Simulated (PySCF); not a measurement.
**Fm⁷⁴⁺: ionisation energy**

Fm⁷⁴⁺ [Ar] 3d8 [3d3/2^4 3d5/2^4, M_J = 4] → Fm⁷⁵⁺ [Ar] 3d7 [3d3/2^4 3d5/2^3, M_J = 9/2], as a difference of total energies. Calculation: PySCF 2.14, in an even-tempered Gaussian basis (15 s from 28 bohr⁻², ratio 2.8; 13 p from 37 bohr⁻², ratio 2.8; 8 d from 37 bohr⁻², ratio 2.8; 3 f from 130 bohr⁻², ratio 3); the two-component X2C-1e Hamiltonian. Correlated levels: [Ne] frozen; the 70 highest virtual spinors dropped. "Screened" scales the spin-orbit matrix elements by Boettger's factors to mimic the two-electron term; Breit and QED terms are absent.

```json
{"method": "GHF (spin-free)", "ionisation energy (eV)": "9686.9"}
{"method": "GMP2 (spin-free)", "ionisation energy (eV)": "9688.2"}
{"method": "GHF (screened spin-orbit)", "ionisation energy (eV)": "9573.1"}
{"method": "GMP2 (screened spin-orbit)", "ionisation energy (eV)": "9574.2"}
```

Breit and QED terms and the two-electron picture change are absent.

The spin-free rows relax to the high-spin LS determinant and lack the spin-orbit shift.

The labels give the starting determinants; with spin-orbit coupling the two ends relaxed to ⟨J²⟩ = 20.00, ⟨L²⟩ = 13.63, ⟨S²⟩ = 1.91 and ⟨J²⟩ = 24.75, ⟨L²⟩ = 16.87, ⟨S²⟩ = 2.55.

For comparison: 9570 ± 90 eV (theoretical estimate listed by NIST; NIST Atomic Spectra Database, ionization energies).
